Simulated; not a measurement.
Ideal-gas functions of F₂H₂OSi, SMILES `O[SiH](F)F` at 400 K and 1 bar, from a frequency run at PBE0-D4/def2-TZVP.

Molar mass 84.1 g/mol, point group Cs (symmetry number 1), electronic degeneracy 1, moments of inertia 70.29, 73.761, 124.339 u Å². Harmonic wavenumbers (cm⁻¹, unscaled): 175, 311, 331, 396, 758, 831, 840, 889, 963, 1006, 2353, 3927.

Use S(trans) = R[1.5 ln M + 2.5 ln T − 1.1517]; rotational temperatures θ = 24.2544 K / I; S(rot) = R[ln(√π/σ · √(T³/θAθBθC)) + 1.5]; for each mode x = 1.438777 ν̃/T, S = R[x/(eˣ − 1) − ln(1 − e⁻ˣ)] and H = RT x/(eˣ − 1); 1 cm⁻¹ = 0.0119627 kJ/mol; R = 8.31446 J/(mol·K).

Problem. By hand: the entropy, in J/(mol·K).

Solution. Translation 170.2. Rotation: θ = 0.3451, 0.3288, 0.1951 K, giving 107.8. Vibration, mode by mode: 12.30, 7.80, 7.34, 6.04, 2.15, 1.75, 1.70, 1.48, 1.20, 1.06, 0.02, 0.00, in all 42.8. Electronic 0.0. Sum 320.8 J/(mol·K).

Problem. By hand: H − E and G − E in kJ/mol, counted from the electronic energy.

Solution. Zero-point energy ½ × 12780 × 0.0119627 = 76.4; thermal vibration 10.3; translation, rotation and pV give 4 RT = 13.3. H − E = 100.0 kJ/mol, and G − E = 100.0 − 400 × 320.8/1000 = -28.3 kJ/mol.

Vibration gives 13 % of the entropy. The sum counts one conformer and one mirror image; others add a mixing term.

Wall-clock times of runs on this molecule (6 atoms): PBE0-D4/def2-TZVP relaxation, 17 s; PBE0-D4/def2-TZVP vibrational analysis, 49 s. They ran on 2 threads (processor not recorded). The program was a development build.
